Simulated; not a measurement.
Values are calculated unless marked as measured or tabulated.
The curium anion Cm- inside a hard spherical wall (all orbitals vanish at R), configuration held at [Rn] 5f7 6d2 7s2 and not refilled when levels cross. Code: a radial shooting solver on a logarithmic mesh with Libxc functionals. Model: scalar-relativistic Kohn-Sham, r2SCAN, spin-unpolarised, spherical densities, finite nucleus; meta-GGA in the generalised Kohn-Sham scheme; Fermi nuclear charge, rms radius 5.8153 fm. Eigenvalues in eV, with the zero of energy where the potential of the charges vanishes at infinity; a dash marks a level that is unbound or too diffuse for the functional's potential to be trusted. A positive occupied level is held by the wall or, in an anion where self-interaction has pushed it up, behind a barrier. The pressure on the wall is -dE/dV.

R (bohr),E (hartree),kinetic (hartree),e(6p),e(5f),e(7s),"e(7p, empty)",e(6d),"e(7d, empty)",pressure (GPa)
12,-31202.8674,37340.860,-21.359,-1.271,-0.020,2.711,2.893,5.506,0.0582
10,-31202.8551,37340.902,-20.677,-0.587,0.428,3.435,3.470,7.605,0.237
7,-31202.7579,37341.286,-18.039,2.073,2.555,6.945,5.833,15.331,3.84
6,-31202.6346,37341.735,-16.193,3.976,4.562,10.244,7.689,21.521,12.0
5,-31202.3310,37342.825,-13.334,7.046,8.723,16.961,10.963,32.870,45.2
3.5,-31200.1762,37351.199,-2.913,18.897,31.373,50.111,25.108,80.220,677
3,-31197.3600,37362.174,6.570,29.204,55.446,81.856,38.589,120.95,2220
2.5,-31190.0648,37389.097,26.641,48.636,107.73,146.38,67.013,199.09,8730
2,-31168.0332,37464.714,77.723,89.062,234.36,294.43,137.03,368.66,44500

Run times: 9 timed runs behind this took 0.15 to 0.2 s of wall time each (median 0.17 s), on one thread (processor not recorded).
